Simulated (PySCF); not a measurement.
A series of related molecules.

All values: PBE0/def2-SVPD (PySCF) at PBE0-D3(BJ)/def2-SVP geometries, gas phase, one conformer each. Core orbitals are frozen in the response; Δα² is half the sum of the squared differences of the principal polarisabilities.

Question: Rank by mean static polarisability, highest first.
A. `C#C[C@H]1C[CH2][AlH][CH2]1`
B. `CB(C)[C@@H]1C[CH2][AlH][CH2]1`
C. `FC(F)=C(F)[C@@H]1C[CH2][AlH][CH2]1`
D. `[SiH3]N([SiH3])[C@@H]1C[CH2][AlH][CH2]1`

Answer: D (19.94 Å³), B (16.85 Å³), C (14.74 Å³), A (13.81 Å³).

Question: Rank by vertical ionisation energy (ΔSCF), lowest first.
A. `[CH2]1C[C@H]([CH2][AlH]1)N([SiH3])[SiH3]`
B. `FC(F)=C(F)[C@@H]1C[CH2][AlH][CH2]1`
C. `C#C[C@H]1C[CH2][AlH][CH2]1`
D. `CB(C)[C@@H]1C[CH2][AlH][CH2]1`

Answer: A (8.20 eV), D (8.55 eV), B (8.74 eV), C (8.95 eV).

Question: Rank by polarisability anisotropy Δα, highest first.
A. `[CH:1]#[C:2][C@H:3]1[CH2:4][CH2:5][AlH:6][CH2:7]1` with C2–C3–C4–C5 64°, C3–C4–C5–Al6 28°, C4–C5–Al6–C7 0°, C5–Al6–C7–C3 -26°
B. `[CH3:1][B:2]([CH3:3])[C@@H:4]1[CH2:5][CH2:6][AlH:7][CH2:8]1` with C1–B2–C4–C5 -154°, B2–C4–C5–C6 -164°, C4–C5–C6–Al7 36°, C5–C6–Al7–C8 -12°, C6–Al7–C8–C4 -13°
C. `[F:1][C:2]([F:3])=[C:4]([F:5])[C@@H:6]1[CH2:7][CH2:8][AlH:9][CH2:10]1` with C2–C4–C6–C7 -116°, C4–C6–C7–C8 -175°, C6–C7–C8–Al9 36°, C7–C8–Al9–C10 -12°, C8–Al9–C10–C6 -13°
D. `[SiH3:1][N:2]([SiH3:3])[C@@H:4]1[CH2:5][CH2:6][AlH:7][CH2:8]1` with Si1–N2–C4–C5 45°, N2–C4–C5–C6 180°, C4–C5–C6–Al7 36°, C5–C6–Al7–C8 -12°, C6–Al7–C8–C4 -14°

Answer: C (6.45 Å³), B (5.83 Å³), D (5.53 Å³), A (1.98 Å³).

All values together:

```csv
SMILES,formula,μ (D),HOMO (eV),LUMO (eV),α (Å³),Δα (Å³),electrons,α per electron (Å³),ΔSCF removal energy (eV)
FC(F)=C(F)[C@@H]1C[CH2][AlH][CH2]1,C6H8AlF3,2.27,-6.92,-1.25,14.74,6.45,84,0.176,8.74
CB(C)[C@@H]1C[CH2][AlH][CH2]1,C6H14AlB,0.35,-6.83,-1.05,16.85,5.83,68,0.248,8.55
C#C[C@H]1C[CH2][AlH][CH2]1,C6H9Al,0.53,-7.12,-0.90,13.81,1.98,58,0.238,8.95
[SiH3]N([SiH3])[C@@H]1C[CH2][AlH][CH2]1,C4H14AlNSi2,1.32,-6.66,-1.19,19.94,5.53,86,0.232,8.20
```

Conformers: `[F:1][C:2]([F:3])=[C:4]([F:5])[C@@H:6]1[CH2:7][CH2:8][AlH:9][CH2:10]1` with C2–C4–C6–C7 -116°, C4–C6–C7–C8 -175°, C6–C7–C8–Al9 36°, C7–C8–Al9–C10 -12°, C8–Al9–C10–C6 -13°; `[CH3:1][B:2]([CH3:3])[C@@H:4]1[CH2:5][CH2:6][AlH:7][CH2:8]1` with C1–B2–C4–C5 -154°, B2–C4–C5–C6 -164°, C4–C5–C6–Al7 36°, C5–C6–Al7–C8 -12°, C6–Al7–C8–C4 -13°; `[CH:1]#[C:2][C@H:3]1[CH2:4][CH2:5][AlH:6][CH2:7]1` with C2–C3–C4–C5 64°, C3–C4–C5–Al6 28°, C4–C5–Al6–C7 0°, C5–Al6–C7–C3 -26°; `[SiH3:1][N:2]([SiH3:3])[C@@H:4]1[CH2:5][CH2:6][AlH:7][CH2:8]1` with Si1–N2–C4–C5 45°, N2–C4–C5–C6 180°, C4–C5–C6–Al7 36°, C5–C6–Al7–C8 -12°, C6–Al7–C8–C4 -14°.

Timing: 4 timed runs behind this (TDDFT PBE0/def2-SVPD; inputs of 16 to 22 atoms) took 4.9 to 9.1 min of wall time each, on one thread of Arm Neoverse N1 or Arm Neoverse V2. The hosts were shared with other jobs.
